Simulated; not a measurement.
A set of 12 reactions (ligand exchange), with CCSD(T)/CBS values in kJ/mol:

| reaction | ΔE |
| --- | --- |
| `[OH][SbH][CH2][SiH3]` + `C[NH][GeH3]` → `C[N]([SiH3])[GeH3]` + `[CH3][SbH][OH]` | -49.4 |
| `B[SiH2]CS` + `CC(N)F` → `BNC(C)F` + `[SiH3]CS` | -166.0 |
| `CS[SiH2][GeH3]` + H₂S → `[SH][GeH3]` + `CS[SiH3]` | -21.9 |
| `B[CH2][GeH3]` + `C[AsH][SiH3]` → `B[As](C)[SiH3]` + `[CH3][GeH3]` | -21.8 |
| `O[SiH](O)/C=C\[SiH2]Cl` + `CC=N` → `C/C=N\[SiH2]Cl` + `C=C[SiH](O)O` | -44.2 |
| `FB(F)[CH2][SbH2]` + `C#CO` → `C#C[O][SbH2]` + `CB(F)F` | -27.5 |
| `CO[SiH2]O[SiH](O)F` + `CCO` → `CCO[SiH2]OC` + `O[SiH](O)F` | 18.8 |
| `C=[C]([AlH2])[SiH2]S` + `OP[SiH3]` → `O[P]([AlH2])[SiH3]` + `C=C[SiH2]S` | -13.2 |
| `C[SiH2]/C=C/[SiH3]` + `N[PH][AlH2]` → `C[SiH2]N[PH][AlH2]` + `C=C[SiH3]` | -57.6 |
| `[NH2][Al]([SH])[O][SiH3]` + `N=C(N)O` → `N/C(O)=N\[SiH3]` + `[NH2][Al]([OH])[SH]` | 46.9 |
| `N#[C][SnH3]` + `C[SeH]` → `C[Se][SnH3]` + `C#N` | -49.1 |
| `[F][AlH][SbH2]` + H–F → `[F][AlH][F]` + `[SbH3]` | -121.4 |

Program: an electronic-structure code. Geometries: PBE0-D4/def2-TZVP. ΔE: electronic, gas phase. CCSD(T)/CBS adds triple-zeta CCSD(T) − MP2 to the extrapolated MP2 energy (def2 sets, frozen cores). This one scheme is used for every species. Double bonds are as drawn, so ΔE can hold a change between cis and trans. Functionals use def2-TZVPP. B3LYP here is the variant with VWN-RPA as its local correlation; programs differ in this. Elements past krypton have def2 core potentials. For As, Ge, Sb, Se, Sn outer-core shells are correlated without core-valence functions, which leaves a few kJ/mol of doubt a bond. Scalar relativity is left out up to krypton. One conformer a species, not always the lowest. Close contacts that the SMILES don't draw, and that count in the energies: H···B 1.36 Å in `B[As](C)[SiH3]`; S···Al 2.57 Å in `C=[C]([AlH2])[SiH2]S`.

Question: Give the mean, mean absolute and largest difference (level minus CCSD(T)/CBS, kJ/mol) for: PBE-D4, r2SCAN-D4, PBE0-D4, B3LYP-D4, ωB97M-V, B2PLYP, PBE, B3LYP, HF/def2-TZVPP, SCS-MP2/def2-TZVPP, CCSD/def2-TZVPP, CCSD(T)/def2-TZVPP, SCS-MP2/def2-QZVPP, HF/CBS(def2). (An estimate is asked.)

Answer: The calculation gave: 
```json
{"level": "PBE-D4", "mean": "-0.2", "mean absolute": "6.6", "largest": "-22.4"}
{"level": "r2SCAN-D4", "mean": "-2.2", "mean absolute": "3.8", "largest": "-12.4"}
{"level": "PBE0-D4", "mean": "0.6", "mean absolute": "4.3", "largest": "-13.8"}
{"level": "B3LYP-D4", "mean": "-1.7", "mean absolute": "3.8", "largest": "11.4"}
{"level": "ωB97M-V", "mean": "-0.5", "mean absolute": "3.6", "largest": "-8.6"}
{"level": "B2PLYP", "mean": "-2.5", "mean absolute": "5.4", "largest": "-12.8"}
{"level": "PBE", "mean": "-0.7", "mean absolute": "6.4", "largest": "-19.7"}
{"level": "B3LYP", "mean": "-2.6", "mean absolute": "7.0", "largest": "16.0"}
{"level": "HF/def2-TZVPP", "mean": "-0.3", "mean absolute": "16.3", "largest": "68.9"}
{"level": "SCS-MP2/def2-TZVPP", "mean": "-1.1", "mean absolute": "5.6", "largest": "-11.6"}
{"level": "CCSD/def2-TZVPP", "mean": "1.3", "mean absolute": "4.1", "largest": "13.1"}
{"level": "CCSD(T)/def2-TZVPP", "mean": "1.0", "mean absolute": "3.0", "largest": "12.2"}
{"level": "SCS-MP2/def2-QZVPP", "mean": "-1.8", "mean absolute": "4.8", "largest": "-9.0"}
{"level": "HF/CBS(def2)", "mean": "-1.0", "mean absolute": "17.3", "largest": "69.8"}
```

The largest T1 diagnostic in the set is 0.015, for `C#C[O][SbH2]` (customary mark 0.02).

CCSD(T)/CBS is a level of theory with its own doubt, and the functionals carry their triple-zeta basis error, so these figures describe this set and don't rank the functionals.

Wall-clock times of runs on species here (2 to 16 atoms): PBE-D4/def2-TZVPP single point (48 runs), 0.2 to 18 s each on 2 to 4 threads, plus one NVIDIA H100 GPU for 3 of the runs; B3LYP-D4/def2-TZVPP single point (48 runs), 0.25 to 22 s each on 2 to 4 threads, plus one NVIDIA H100 GPU for 3 of the runs; B97M-V/def2-TZVPP single point (43 runs), 0.45 to 75 s each on 2 to 4 threads, plus one NVIDIA H100 GPU for one of the runs; CCSD(T)/def2-QZVPP single point (7 runs), 0.75 to 33 s each on 2 to 4 threads, plus one NVIDIA H100 GPU for 2 of the runs; PBE0-D4/def2-TZVP relaxation (48 runs), 0.6 s to 3 min each on 2 to 4 threads, plus one NVIDIA H100 GPU for 3 of the runs; PBE0-D4/def2-TZVP vibrational analysis (43 runs), 1.2 s to 9.5 min each on 2 to 4 threads, plus one NVIDIA H100 GPU for one of the runs. They ran on various AMD EPYC, Arm Neoverse and Intel Xeon processors (where recorded). Some hosts and some GPUs were shared with other jobs. The program was a development build.
